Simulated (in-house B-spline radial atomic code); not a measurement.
RPA and G0W0 for No, [Rn] 5f14 7s2, as one setting changes: the radius of a hard wall (bohr). Start: Hartree-Fock. A dash marks a level of low quasi-particle weight. Computed with an all-electron radial atomic-structure program (B-spline basis): all electrons, scalar-relativistic (spin-free one-electron X2C), finite nucleus, each spin shell either full or empty, empty states to l = 9 with an (l + 1/2)⁻⁴ tail; G0W0 by contour deformation at full frequency.

Without the two-electron picture change, the correlation of inner shells comes somewhat too large for so heavy an element.

| radius of a hard wall (bohr) | mean-field level (eV) | G0W0 level (eV) | RPA correlation (Eh) |
| --- | --- | --- | --- |
| 3.5 | 15.072 | 7s 12.548 | -9.4442 |
| 4 | ? | ? | ? |
| 5 | ? | ? | ? |
| 6 | -3.590 | 7s -5.082 | -9.3498 |
| 8 | -5.181 | 7s -6.400 | -9.3303 |
| 12 | -5.611 | 7s -6.652 | -9.3212 |

Problem. What belongs in the row for 4?

Solution. mean-field level (eV): 6.282; G0W0 level (eV): 7s 4.130; RPA correlation (Eh): -9.4095.

Problem. What belongs in the row for 5?

Solution. mean-field level (eV): -0.999; G0W0 level (eV): 7s -2.734; RPA correlation (Eh): -9.3708.

Time and hardware: 6 timed runs behind this took 4.9 to 6.3 s of wall time each (median 5.2 s), on one thread (processor not recorded).
